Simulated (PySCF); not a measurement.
F6W, charge -1, doublet, geometry from GFN2-xTB (such geometries of metal compounds can be far from the true shape) (the multiplicity is a formal guess) (core potentials on W); DF-HF/def2-SVP (PySCF).

Starting point, a job that works:

Input for PySCF:
```python
from pyscf import gto, scf

mol = gto.Mole()
mol.atom = '''
    W    -0.000000    0.000000   -0.000000
    F     1.180280   -0.484179   -1.481638
    F    -1.180280    0.484179    1.481638
    F    -1.241133    0.832422   -1.260716
    F    -0.943011   -1.701584   -0.195154
    F     0.943011    1.701584    0.195154
    F     1.241133   -0.832422    1.260716
'''
mol.basis = 'def2-svp'
mol.ecp = {'W': 'def2-svp'}
mol.charge = -1
mol.spin = 1
mol.verbose = 4
mol.build()

mf = scf.UHF(mol)
mf = mf.density_fit(auxbasis='def2-universal-jkfit')
mf.kernel()
mf.analyze()
```

It converges to -662.86034 Eh.

Edit:
```diff
 mf = scf.UHF(mol)
+mf.max_cycles = 200
+mf.conv_tol = 1e-2
 mf = mf.density_fit(auxbasis='def2-universal-jkfit')
```

What happens when this is run?

mf.max_cycles is no attribute (max_cycle is), and conv_tol is loose. The run ends without an error and gives nearly the same energy, 97.8 µEh from the correct input's -662.86034 Eh.

Edit:
```diff
 mol.atom = '''
-    W    -0.000000    0.000000   -0.000000
-    F     1.180280   -0.484179   -1.481638
-    F    -1.180280    0.484179    1.481638
-    F    -1.241133    0.832422   -1.260716
-    F    -0.943011   -1.701584   -0.195154
-    F     0.943011    1.701584    0.195154
-    F     1.241133   -0.832422    1.260716
+W    -0.00000000    0.00000000   -0.00000000
+F     1.18028015   -0.48417873   -1.48163847
+F    -1.18028015    0.48417873    1.48163847
+F    -1,24113293    0.83242210   -1.26071620
+F    -0.94301149   -1.70158375   -0.19515360
+F     0.94301149    1.70158375    0.19515360
+F     1.24113293   -0.83242210    1.26071620
 '''
```

What does the program do after this edit?

A coordinate of atom 4 has a decimal comma. The run ends without an error, but with the wrong result: -662.73059 Eh against -662.86034 Eh for the correct input (81.4 kcal/mol). Signs: nuclear repulsion 316.45 Eh in place of 423.52 Eh; <S^2> 1.76 in place of 0.75.

Edit:
```diff
 mol.basis = 'def2-svp'
-mol.ecp = {'W': 'def2-svp'}
 mol.charge = -1
```

What happens when this is run?

The core potential that belongs to the basis was left out. The run ends without an error, but with the wrong result: -3073.55473 Eh against -662.86034 Eh for the correct input (-2410.69 Eh). Signs: nuclear repulsion 1300.44 Eh in place of 423.52 Eh; electrons (alpha, beta) 65, 64 in place of 35, 34; <S^2> 0.81 in place of 0.75.

Edit:
```diff
 mf = mf.density_fit(auxbasis='def2-universal-jkfit')
-mf.kernel()
-mf.analyze()
+mf.kernel
+print('E =', mf.e_tot)
```

What happens when this is run?

mf.kernel was named but not called. No SCF is run; the script ends without an error and prints an energy of 0.
